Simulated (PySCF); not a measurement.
Compound: C3H6Se.
Z-matrix (Å and degrees, PBE0-D3(BJ)/def2-SVP geometry), rows numbered from 1:
```
C 
C   1  1.3360
Se  2  1.8834  1  128.53
C   3  1.9341  2   99.26  1    -0.74
H   1  1.0930  2  120.02  3   179.90
H   1  1.0924  2  123.07  3    -0.09
H   2  1.0955  1  120.42  3  -179.99
H   4  1.0979  3  106.67  2  -178.44
H   4  1.0987  3  110.45  2   -59.77
H   4  1.0987  3  110.70  2    62.68
```

Method used: TDDFT B3LYP/def2-SVPD, vertical, gas phase, core orbitals frozen in the response (PySCF 2.14.0, density-fitted response routines). Relativistic effects, spin–orbit coupling among them, are left out although an element past zinc is present.

Kohn–Sham orbitals with the atoms that hold most of them (Löwdin shares over 4%, at most four atoms; ? is withheld):

```tsv
orbital	ε (eV)	atoms
LUMO+2	0.49	Se3 63%, C4 8%, C2 8%, C1 6%
LUMO+1	-0.15	C2 35%, C1 33%, Se3 14%, H6 6%
LUMO	-0.21	?
HOMO	?	?
HOMO-1	-8.45	C2 39%, C1 26%, Se3 19%, C4 4%
HOMO-2	-8.79	Se3 57%, C4 13%, C2 12%, C1 8%
HOMO-3	-9.57	Se3 21%, C2 21%, C4 20%, C1 11%
```

(1) Which atoms hold the HOMO, and with what shares?

(2) Which atoms hold the LUMO, and with what shares?

(3) What is the HOMO energy, and the HOMO–LUMO gap?

Results:

(1) Se3 (bonded to 2 C) 55%; C1 (bonded to C and 2 H) 17%; C2 (bonded to C, Se and H) 15%; C4 (bonded to Se and 3 H) 7%. By element: selenium 55%, carbon 39%.

(2) Se3 (bonded to 2 C) 58%; C4 (bonded to Se and 3 H) 14%; C2 (bonded to C, Se and H) 6%; H9 (bonded to C) 5%. By element: selenium 58%, carbon 20% or more, hydrogen 5% or more.

(3) ε(HOMO) = -5.87 eV; the gap is 5.65 eV (0.2077 hartree).

The HOMO–LUMO gap is 5.65 eV. Where does the response calculation put the lowest singlet, and from which orbitals?

S1 is at 4.60 eV (f = 0.0002), 1.06 eV below the gap, made of HOMO→LUMO (96%). 

Give energy, strength and leading configuration of S1 and S2, and follow the Löwdin shares of the leading atoms from the occupied to the empty orbital.

- S1 (4.60 eV, f 0.0002), HOMO→LUMO (96%): Se3 55% → 58%, C1 17% → at most 5%, C4 7% → 14%
- S2 (5.29 eV, f 0.216), HOMO→LUMO+1 (92%): Se3 55% → 14%, C1 17% → 33%, C2 15% → 35%

One conformer stands for the species.

Time and hardware: the TDDFT B3LYP/def2-SVPD run behind this (10 atoms in its input) took 25 s of wall time on one thread of Arm Neoverse V2, with a peak memory of 0.71 GiB. The host was shared, so the time is rough.
